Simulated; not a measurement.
Neutral astatine, configuration [Hg] 6p4 7s1 (not the ground configuration).

All-electron calculation, scalar-relativistic Kohn-Sham, PBE, spin-polarised, spherical densities, finite nucleus; open shells are filled with parallel spins first (spin-orbit coupling, left out, can overturn this in heavy ions); Fermi nuclear charge, rms radius 5.5391 fm. Program: a radial shooting solver on a logarithmic mesh with Libxc functionals.

Energy parts (eV):
| part | energy |
|---|---|
| total | -622044.71 |
| kinetic | 710138.33 |
| electron-nucleus | -1557903.79 |
| Hartree | 236901.50 |
| exchange-correlation | -11180.75 |

Orbitals (lengths in bohr, moments of r in powers of bohr; r(90%) holds 90 % of the orbital's charge):
\begin{tabular}{lrrrr}
orbital & occ. & eigenvalue (eV) & r(90%) & <1/r> \\ \hline
1s up & 1 & -95861.12 & 0.0281 & 107.2 \\
1s down & 1 & -95861.07 & 0.0281 & 107.2 \\
2s up & 1 & -17383.66 & 0.100 & 25.21 \\
2s down & 1 & -17383.64 & 0.100 & 25.21 \\
2p up & 3 & -14791.90 & 0.0961 & 21.86 \\
2p down & 3 & -14791.87 & 0.0961 & 21.86 \\
3s up & 1 & -4244.558 & 0.243 & 9.337 \\
3s down & 1 & -4244.534 & 0.243 & 9.337 \\
3p up & 3 & -3508.833 & 0.252 & 8.373 \\
3p down & 3 & -3508.805 & 0.252 & 8.373 \\
3d up & 5 & -2791.034 & 0.237 & 7.833 \\
3d down & 5 & -2791.008 & 0.237 & 7.833 \\
4s up & 1 & -1002.672 & 0.520 & 4.040 \\
4s down & 1 & -1002.631 & 0.520 & 4.040 \\
4p up & 3 & -761.6068 & 0.562 & 3.612 \\
4p down & 3 & -761.5628 & 0.562 & 3.612 \\
4d up & 5 & -492.6706 & 0.603 & 3.255 \\
4d down & 5 & -492.6210 & 0.603 & 3.255 \\
4f up & 7 & -198.4664 & 0.657 & 2.883 \\
4f down & 7 & -198.4110 & 0.657 & 2.883 \\
5s up & 1 & -190.3028 & 1.12 & 1.741 \\
5s down & 1 & -190.1855 & 1.12 & 1.741 \\
5p up & 3 & -120.7997 & 1.28 & 1.498 \\
5p down & 3 & -120.6832 & 1.28 & 1.499 \\
5d up & 5 & -43.6326 & 1.67 & 1.169 \\
5d down & 5 & -43.3703 & 1.66 & 1.174 \\
6s up & 1 & -23.3630 & 2.79 & 0.6673 \\
6s down & 1 & -22.1404 & 2.77 & 0.6745 \\
6p up & 3 & -10.1858 & 3.70 & 0.5062 \\
6p down & 1 & -8.7560 & 3.75 & 0.5057 \\
7s up & 1 & -2.2360 & 8.51 & 0.2163 \\
7p up & 0 & -0.7214 & 12.9 & 0.1421 \\
6d up & 0 & -0.4704 & 11.3 & 0.1931 \\
\end{tabular}

The highest occupied level is 7s up at -2.236 eV. The density falls to 0.001 e/bohr^3 at r = 5.02 bohr.

The calculation behind this took 0.43 s (wall time) on one thread (processor not recorded).
